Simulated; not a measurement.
Rf65+, configuration [Kr] 4d3.

Calculated with a radial shooting solver on a logarithmic mesh with Libxc functionals: Dirac Kohn-Sham, LDA (Slater exchange, Perdew-Wang correlation), spin-unpolarised, spherical densities, finite nucleus; open shells fill j = l - 1/2 first; Fermi nuclear charge, rms radius 5.95 fm (estimated from 0.836 A^(1/3) + 0.57 fm).

Energy parts (eV):
| part | energy |
|---|---|
| total | -955222.38 |
| kinetic | 1296961.76 |
| electron-nucleus | -2403985.34 |
| Hartree | 163234.31 |
| exchange-correlation | -11433.10 |

Orbitals (lengths in bohr, moments of r in powers of bohr; <r^-3> diverges for s and p1/2; r(max) is where P^2 peaks; r(90%) holds 90 % of the orbital's charge):
orbital  occ.  eigenvalue (eV)    r(max)  <r^-3>  r(90%)
1s1/2       2        -160991.5  0.006363       -  0.0212
2s1/2       2        -34772.55   0.03979       -  0.0740
2p1/2       2        -33878.87   0.02712       -  0.0632
2p3/2       4        -26685.77   0.03776   55780  0.0791
3s1/2       2        -11901.27    0.1128       -   0.178
3p1/2       2        -11490.84    0.1033       -   0.170
3p3/2       4        -9731.516    0.1236   15160   0.198
3d3/2       4        -9106.010   0.09381    2731   0.175
3d5/2       6        -8775.012   0.09895    1940   0.182
4s1/2       2        -5604.416    0.2399       -   0.345
4p1/2       2        -5417.159    0.2336       -   0.341
4p3/2       4        -4820.331    0.2656    5409   0.381
4d3/2       3        -4541.310    0.2483   985.8   0.369
4d5/2       0        -4427.121    0.2564   685.7   0.379
5s1/2       0        -3237.639    0.4275       -   0.574
5p1/2       0        -3145.689    0.4253       -   0.575
5p3/2       0        -2878.507    0.4689    2494   0.627

The highest occupied level is 4d3/2 at -4541.3 eV. The density falls to 0.001 e/bohr^3 at r = 0.72 bohr. The electron density at the nucleus is 1.71e+07 e/bohr^3. Summed over all electrons, <r^2> = 1.125 bohr^2, which gives a Langevin (diamagnetic) susceptibility term of -0.891 x 10^-6 cm^3/mol.

Run time: the calculation behind this took 0.14 s of wall time on one thread of Arm Neoverse N1. The host was shared with other jobs, which can slow a run.
